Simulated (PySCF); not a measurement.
r2SCANh on Fr⁻ (francium, charge -1), [Rn] 7s2, closed-shell 1S. Calculation: PySCF 2.14, in aug-cc-pVTZ-X2C; the spin-free X2C one-electron Hamiltonian (Gaussian nucleus).

```
cycle= 1 E= -24262.5516729405  delta_E= -0.00281  |g|= 0.0142  |ddm|= 1.24
cycle= 2 E= -24262.5519447024  delta_E= -0.000272  |g|= 0.00984  |ddm|= 0.238
cycle= 3 E= -24262.5520752201  delta_E= -0.000131  |g|= 0.000425  |ddm|= 0.122
cycle= 4 E= -24262.5520759072  delta_E= -6.87e-07  |g|= 7.15e-05  |ddm|= 0.0182
cycle= 5 E= -24262.5520759944  delta_E= -8.72e-08  |g|= 1.23e-05  |ddm|= 0.00917
cycle= 6 E= -24262.5520759974  delta_E= -2.98e-09  |g|= 1.84e-06  |ddm|= 0.00173
cycle= 7 E= -24262.5520759974  delta_E= -3.27e-11  |g|= 1.88e-07  |ddm|= 7.88e-05
converged SCF energy = -24262.5520759974  <S^2> = -7.8159701e-14  2S+1 = 1
```

Highest occupied orbital energy: 0.495 eV; ⟨L²⟩ = 0.00; populations by l: s 14.00, p 30.00, d 30.00, f 14.00.

**Question.** Can this result be used?

**Answer.** With care. The calculation finished and met its thresholds. Spin-orbit coupling, which splits the p, d and f shells strongly at this Z, is absent. At r2SCANh the highest occupied level has a positive energy, so only the finite basis holds that electron; in a semilocal or global hybrid functional this comes from self-interaction and does not mean that the real anion is unbound.
